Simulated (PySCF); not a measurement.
Compound: WCl2O2(dme), C₄H₁₀Cl₂O₄W (singlet state).
Cartesian coordinates in Å at the PBE0-D3(BJ)/def2-SVP level; atoms count from 1:
```
atom  x, y, z in Å
W1    -1.3624   -1.3587    0.0064
Cl2   -0.5886   -1.3211    2.2302
Cl3   -1.3284   -0.5867   -2.2190
O4    -3.0174   -1.1586    0.3287
O5    -1.1652   -3.0139   -0.3165
O6     0.9502   -0.8999   -0.2767
C7     1.6976   -1.5091   -1.3171
C8     1.3960    0.3673    0.1832
C9     0.3560    1.4058   -0.1751
O10   -0.9106    0.9576    0.2830
C11   -1.5246    1.7058    1.3197
H12    2.7521   -1.5973   -1.0129
H13    1.6086   -0.9376   -2.2542
H14    1.2749   -2.5103   -1.4641
H15    1.5169    0.2921    1.2748
H16    2.3672    0.6163   -0.2708
H17    0.6036    2.3770    0.2799
H18    0.2825    1.5273   -1.2668
H19   -1.6228    2.7576    1.0096
H20   -0.9507    1.6276    2.2565
H21   -2.5215    1.2747    1.4714
```

The calculation used TDDFT wB97X-D/def2-SVPD, vertical, gas phase, core orbitals frozen in the response, def2 core potentials past Kr (PySCF). Spin–orbit coupling is left out.

Transition dipole moments from the ground state, in atomic units and in the frame of the coordinates above (overall signs are arbitrary), for the states with f of 0.002 or more among the lowest 8:

| state | E (eV) | μx | μy | μz |
| --- | --- | --- | --- | --- |
| S7 | 5.732 | 0.105 | -0.104 | 0.448 |
| S8 | 5.920 | -0.160 | -0.158 | 0.002 |

Work out the oscillator strengths.

f = (2/3) ΔE |μ|² with ΔE in hartree (27.2114 eV).

```csv
state,|μ|² (au),|μ| (D),f
S7,0.222,1.20,0.031
S8,0.050,0.57,0.007
```

What is the point group, and which symmetry does each of these states have?

C2. Polarised along the twofold axis, so A: S8. Polarised across the twofold axis, so B: S7.

Which bond between heavy atoms lies closest to the direction of the S7 transition dipole?

W1–Cl2 and W1–Cl3, at 15° from it; next C8–C9 at 58°.

What peak molar absorption coefficient would the strongest computed level give as a lone Gaussian band 0.5 eV wide at half height?

ε(max) = 2.175×10⁸ f / FWHM, with the width in cm⁻¹. S7: 2.175×10⁸ × 0.0312 / 4033 ≈ 1700 L mol⁻¹ cm⁻¹.

The TDDFT wB97X-D/def2-SVPD run behind this (21 atoms in its input) took 81 s on 2 threads of AMD EPYC 9R45, with a peak memory of 2.5 GiB. The host was shared with other jobs.
